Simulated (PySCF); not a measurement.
Al(Cl)3(NH3) (AlCl₃H₃N), SMILES N.[Cl][Al]([Cl])[Cl] (of its parts, which are bonded in the computed structure), neutral, multiplicity 1.

Coordinates come from a B3LYP-D3(BJ)/def2-SVP optimisation. The isomer is the one that the SMILES or the coordinates give; other isomers of the formula were not compared.

Two levels are set side by side: TDDFT-PBE/def2-SVPD (PySCF) and TDDFT-LC-ωPBE/def2-SVPD (PySCF). Vertical, same geometry. The lowest singlet is HOMO→LUMO 100 % with PBE and HOMO→LUMO 65 %, HOMO→LUMO+1 13 % with the other functional; states are paired by order. Differences are taken from unrounded values.

```
quantity                               TDDFT-LC-ωPBE
-------------------------------------  -------------
lowest singlet excitation (eV)                  8.02
lowest triplet excitation (TDA) (eV)            7.76
first bright state (f over 0.05) (eV)           8.38
its oscillator strength                         0.06
```

What does TDDFT-PBE give, and how far is it from TDDFT-LC-ωPBE? (An estimate is asked for; the answer gives what the named calculation found.)


```csv
quantity,TDDFT-PBE,TDDFT-PBE minus TDDFT-LC-ωPBE
lowest singlet excitation (eV),5.65,-2.37
lowest triplet excitation (TDA) (eV),5.61,-2.16
first bright state (f over 0.05) (eV),6.39,-1.99
its oscillator strength,0.13,0.07
```

Functionals without exact exchange tend to place singlet excitations lower, as here. Differences between two approximate levels are no errors against the true value.

Rough cost on one machine, each run with all the roots and properties that it gave: TDDFT-LC-ωPBE against TDDFT-PBE about 7 times.
